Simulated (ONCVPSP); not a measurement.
# An all-electron radial function and its pseudo partner (radium (Ra))

Columns: radius, all-electron u(r) and pseudo u(r) of the 6p shell (level -16.60 eV) of radium in the configuration [Xe] 4f14 5d10 6s2 6p6 7s2; PBEsol, scalar-relativistic, ONCV scheme, ONCVPSP 4.0.1.

```json
{"r (bohr)": "0.152", "all-electron": "-0.1172", "pseudo": "0.0087"}
{"r (bohr)": "0.305", "all-electron": "0.2685", "pseudo": "0.0354"}
{"r (bohr)": "0.458", "all-electron": "-0.1155", "pseudo": "0.0817"}
{"r (bohr)": "0.610", "all-electron": "-0.4023", "pseudo": "0.1477"}
{"r (bohr)": "0.762", "all-electron": "-0.3588", "pseudo": "0.2328"}
{"r (bohr)": "0.915", "all-electron": "-0.1192", "pseudo": "0.3336"}
{"r (bohr)": "1.068", "all-electron": "0.1683", "pseudo": "0.4425"}
{"r (bohr)": "1.220", "all-electron": "0.4197", "pseudo": "0.5492"}
{"r (bohr)": "1.372", "all-electron": "0.6073", "pseudo": "0.6444"}
{"r (bohr)": "1.525", "all-electron": "0.7294", "pseudo": "0.7198"}
{"r (bohr)": "1.678", "all-electron": "0.7936", "pseudo": "0.7688"}
{"r (bohr)": "1.830", "all-electron": "0.8124", "pseudo": "0.7891"}
{"r (bohr)": "1.982", "all-electron": "0.7986", "pseudo": "0.7827"}
{"r (bohr)": "2.135", "all-electron": "0.7624", "pseudo": "0.7539"}
{"r (bohr)": "2.288", "all-electron": "0.7121", "pseudo": "0.7087"}
{"r (bohr)": "2.440", "all-electron": "0.6546", "pseudo": "0.6536"}
{"r (bohr)": "2.592", "all-electron": "0.5941", "pseudo": "0.5940"}
{"r (bohr)": "2.745", "all-electron": "0.5334", "pseudo": "0.5334"}
{"r (bohr)": "2.898", "all-electron": "0.4750", "pseudo": "0.4750"}
{"r (bohr)": "3.050", "all-electron": "0.4206", "pseudo": "0.4206"}
{"r (bohr)": "3.202", "all-electron": "0.3705", "pseudo": "0.3705"}
{"r (bohr)": "3.355", "all-electron": "0.3248", "pseudo": "0.3248"}
{"r (bohr)": "3.508", "all-electron": "0.2837", "pseudo": "0.2837"}
{"r (bohr)": "3.660", "all-electron": "0.2473", "pseudo": "0.2473"}
{"r (bohr)": "3.812", "all-electron": "0.2152", "pseudo": "0.2151"}
{"r (bohr)": "3.965", "all-electron": "0.1866", "pseudo": "0.1866"}
```

Task: How many radial nodes do the two functions have?

Result: The all-electron 6p function has n − l − 1 = 4 (the table is too coarse to show those close to the nucleus); the pseudo-wave has 0, since the states of the same l below it are removed with the core.

Task: At about which radius was the pseudo-wave matched?

Result: 2.80 bohr. The columns agree to 0.0005 from 2.59 bohr on; several derivatives are matched, so the curves merge somewhat inside the radius.

Task: Where does each function peak?

Result: Outermost all-electron maximum near 1.83 bohr, pseudo maximum near 1.83 bohr (to the table’s step).

Task: Is the pseudo-wave norm-conserving?

Result: Yes: the ONCV scheme keeps the norm inside the radius equal to the all-electron one, which fixes the energy derivative of the logarithmic derivative at the level.

Time and hardware: the ONCVPSP run behind this took 4.8 s (wall time) on one thread (processor not recorded).
